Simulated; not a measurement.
Reactions of CH6FNO2Si, SMILES `NC(O)(F)O[SiH3]`.

Gas-phase electronic energies from the program, PBE0-D4/def2-TZVP geometries. CBS: MP2 limit from def2 TZ/QZ plus the TZ coupled-cluster correction, frozen cores. This one scheme is used for every species. One conformer a species, not always the lowest.

Q: Order these by ΔE at CCSD(T)/CBS, lowest first. (An estimate is asked.)
A. `NC(O)(F)O[SiH3]` + `OBOCF` → `FCOBO[SiH3]` + `NC(O)(O)F`
B. `NC(O)(F)O[SiH3]` + `O=C[SiH](O)Cl` → `O=C[SiH](Cl)O[SiH3]` + `NC(O)(O)F`
C. `NC(O)(F)O[SiH3]` + `C[SiH2]CF` → `C[SiH]([SiH3])CF` + `NC(O)(O)F`
D. `NC(O)(F)O[SiH3]` + CH₃OH → `COC(N)(O)F` + `O[SiH3]`
E. `NC(O)(F)O[SiH3]` + `CC1N[SiH2]1` → `CC1[SiH2]N1[SiH3]` + `NC(O)(O)F`

A: B (-0.23 eV), D (-0.14 eV), A (-0.05 eV), E (+0.14 eV), C (+0.84 eV).

Largest T1 diagnostic: 0.014, for `O=C[SiH](O)Cl`.

Wall-clock times of runs on species here: PBE0-D4/def2-TZVP vibrational analysis (9 runs), 22 s to 3.4 min each. They ran on 2 to 4 threads of various AMD EPYC, Arm Neoverse and Intel Xeon processors (where recorded). Some shared hosts; development build.
